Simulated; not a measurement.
Reactions of C$_{8}$H$_{14}$ClHfNO, SMILES `C[O][Hf]1234([Cl])([N](C)C)[CH]5[CH]1[CH]2[CH]3[CH]54`.

Isolated molecules relaxed with PBE0-D4/def2-TZVP; ΔE leaves out vibrations. CCSD(T)/CBS adds triple-zeta CCSD(T) − MP2 to the extrapolated MP2 energy (def2 sets, frozen cores). This one scheme is used for every species. Elements past krypton have def2 core potentials. For Hf outer-core shells are correlated without core-valence functions, which leaves a few kJ/mol of doubt a bond. Each species was taken in one conformer, which may not be the lowest. Close contacts that the SMILES don't draw, and that count in the energies: H···Hf 2.67 Å in `C[O][Hf]1234([F])([N](C)C)[C@H]5[C@@H]1[C@@H]2[C@@H]3[C@H]54`.

Q: Order these by ΔE at CCSD(T)/CBS, lowest first. (Estimate.)
A. `C[O][Hf]1234([Cl])([N](C)C)[C@H]5[C@@H]1[C@@H]2[C@@H]3[C@H]54` + NH₃ → `C[O][Hf]1234([NH2])([N](C)C)[C@H]5[C@@H]1[C@@H]2[C@@H]3[C@H]54` + HCl
B. `C[O][Hf]1234([Cl])([N](C)C)[C@H]5[C@@H]1[C@@H]2[C@@H]3[C@H]54` + H₂O → `C[O][Hf]1234([OH])([N](C)C)[C@H]5[C@@H]1[C@@H]2[C@@H]3[C@H]54` + HCl
C. `C[O][Hf]1234([Cl])([N](C)C)[C@H]5[C@@H]1[C@@H]2[C@@H]3[C@H]54` + H–F → `C[O][Hf]1234([F])([N](C)C)[C@H]5[C@@H]1[C@@H]2[C@@H]3[C@H]54` + HCl
D. `C[O][Hf]1234([Cl])([N](C)C)[C@H]5[C@@H]1[C@@H]2[C@@H]3[C@H]54` + CH₄ → `C[O][Hf]1234([CH3])([N](C)C)[C@H]5[C@@H]1[C@@H]2[C@@H]3[C@H]54` + HCl

A: C (+1.9 kJ/mol), B (+64.6 kJ/mol), A (+120.6 kJ/mol), D (+216.2 kJ/mol).

Largest T1 diagnostic: 0.014, for `C[O][Hf]1234([OH])([N](C)C)[C@H]5[C@@H]1[C@@H]2[C@@H]3[C@H]54`.

Wall times of runs on species here (2 to 29 atoms): PBE0-D4/def2-TZVP vibrational analysis (5 runs), 0.8 to 7.5 s each on 2 threads; PBE0-D4/def2-TZVP relaxation (10 runs), 0.65 s to 4.4 min each on 2 to 11 threads, plus one NVIDIA H100 GPU for 5 of the runs. The processor was AMD EPYC 7R13 (where recorded). Some hosts were shared, so the times are rough. The program was a development build.
